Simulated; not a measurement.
Coulomb parameter of the 5f shell of the californium ion Cf+ in the model configuration [Rn] 5f9 7s1 7p1, as a second difference U = [E(n + 1) + E(n - 1) - 2 E(n)] / (1)^2 with all orbitals relaxed. "Bare": the charge of the atom changes with n. "Screened": the 7p shell takes up the change at fixed total charge, which measures U(5f,5f) + U(7p,7p) - 2 U(5f,7p). Method: scalar-relativistic Kohn-Sham, BLYP, spin-unpolarised, spherical densities, point nucleus; computed with a radial shooting solver on a logarithmic mesh with Libxc functionals.

[
 {"case": "start", "configuration": "[Rn] 5f9 7s1 7p1", "E - E(n) (eV)": "0.000"},
 {"case": "bare +1", "configuration": "[Rn] 5f10 7s1 7p1", "E - E(n) (eV)": "-11.442"},
 {"case": "bare -1", "configuration": "[Rn] 5f8 7s1 7p1", "E - E(n) (eV)": "24.571"},
 {"case": "screened +1", "configuration": "[Rn] 5f10 7s1", "E - E(n) (eV)": "-8.171"},
 {"case": "screened -1", "configuration": "[Rn] 5f8 7s1 7p2", "E - E(n) (eV)": "14.211"}
]

U(bare) = 13.129 eV, U(screened by 7p) = 6.040 eV, against the Slater integral F0(5f,5f) = 21.882 eV with frozen orbitals.

Time and hardware: 5 timed runs behind this needed 0.22 to 0.24 s of wall time each (median 0.22 s), on one thread (processor not recorded).
